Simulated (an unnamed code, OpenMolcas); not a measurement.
Worked example: the enthalpy of CH2Br2 + CHF3 → CH2BrF + CHBrF2

Species: CH2Br2 (dibromomethane) `BrCBr`, singlet; CHF3 (trifluoromethane) `FC(F)F`, singlet; CH2BrF (bromofluoromethane) `FCBr`, singlet; CHBrF2 (bromodifluoromethane) `FC(F)Br`, singlet. The partners trade Br for F; both sit on C, so the bond types are kept.

Shapes, held fixed at every level: PBE0-D4/def2-TZVP. Programs: OpenMolcas 26.06. The zero-point and thermal terms to 298 K, harmonic and unscaled (PBE0-D4/def2-TZVP), stand in the table.

At B3LYP/6-31G* (spherical functions); 1 Eh = 2625.50 kJ/mol:

| species | energy (Eh) | H(298 K) − E (kJ/mol) | tabulated ΔfH (kJ/mol) |
| --- | --- | --- | --- |
| CH2Br2 | -5187.049561 | 86.8 | +3.1 |
| CHF3 | -338.222098 | 78.4 | -695.9 |
| CH2BrF | -2713.006387 | 91.8 | -212.4 |
| CHBrF2 | -2812.244387 | 73.0 | -424.2 |

**Question.** Work out the reaction enthalpy at 298 K from the calculation and from the table of heats.

**Answer.** 
1. Electronic: (-2713.006387) + (-2812.244387) − [(-5187.049561) + (-338.222098)] = 0.020885 Eh = +54.8 kJ/mol.
2. Zero-point and thermal: (91.8) + (73.0) − [(86.8) + (78.4)] = -0.4 kJ/mol.
3. Computed ΔH = +54.4 kJ/mol.
4. From the heats of formation (Active Thermochemical Tables): (-212.4) + (-424.2) − [(3.1) + (-695.9)] = +56.2 kJ/mol.
5. Computed less tabulated: -1.8 kJ/mol. Tabulated heats carry uncertainties of their own.

Relativity is left out for Br.

Wall time of the runs: PBE0-D4/def2-TZVP vibrational analysis in the unnamed code (4 runs, 5 atoms), 11 to 26 s each on 2 to 4 threads. They ran on Arm Neoverse V1 or Arm Neoverse V2 (where recorded). Some hosts were shared, so the times are rough. One program was a development build of the unnamed code.
